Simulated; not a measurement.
Values are calculated unless marked as measured or tabulated.
Correlation energies from several functionals, in hartree. Species: Rg [Rn] 5f14 6d10 7s1; He [He]; No [Rn] 5f14 7s2; Cd [Kr] 4d10 5s2; Al+ [Ne] 3s2. Code: a radial shooting solver on a logarithmic mesh with Libxc functionals. Model: non-relativistic Kohn-Sham, exchange-only LDA, spin-polarised, spherical densities, point nucleus. Every spin shell is full or empty, so the densities are truly spherical. Functionals are evaluated on that one density, not self-consistently.

| functional | Rg | He | No | Cd | Al+ |
|---|---|---|---|---|---|
| PW92 | -12.082 | -0.11055 | -10.970 | -4.5479 | -0.92940 |
| Chachiyo | -11.963 | -0.10753 | -10.859 | -4.4868 | -0.91208 |
| PBE | -7.3444 | -0.040776 | -6.6105 | -2.5306 | -0.42127 |
| PBEsol | -8.1585 | -0.051251 | -7.3586 | -2.8675 | -0.49926 |
| LYP | -6.1961 | -0.043400 | -5.6494 | -2.4236 | -0.48121 |
| P86 | -8.2068 | -0.042864 | -7.4012 | -2.8715 | -0.47916 |
| PW91 | -7.8438 | -0.044591 | -7.0680 | -2.7338 | -0.46458 |
| AM05 | -11.465 | -0.096127 | -10.390 | -4.2319 | -0.83614 |
| OP (B88) | -6.1156 | -0.050542 | -5.5637 | -2.3486 | -0.46271 |
| TPSS | -7.3376 | -0.042074 | -6.6078 | -2.5334 | -0.42598 |
| revTPSS | -7.3881 | -0.045208 | -6.6570 | -2.5661 | -0.43886 |
| SCAN | -7.4009 | -0.037539 | -6.6880 | -2.5388 | -0.42564 |

Cost: 5 timed runs behind this took 0.15 to 0.73 s of wall time each (median 0.5 s), on one thread (processor not recorded).
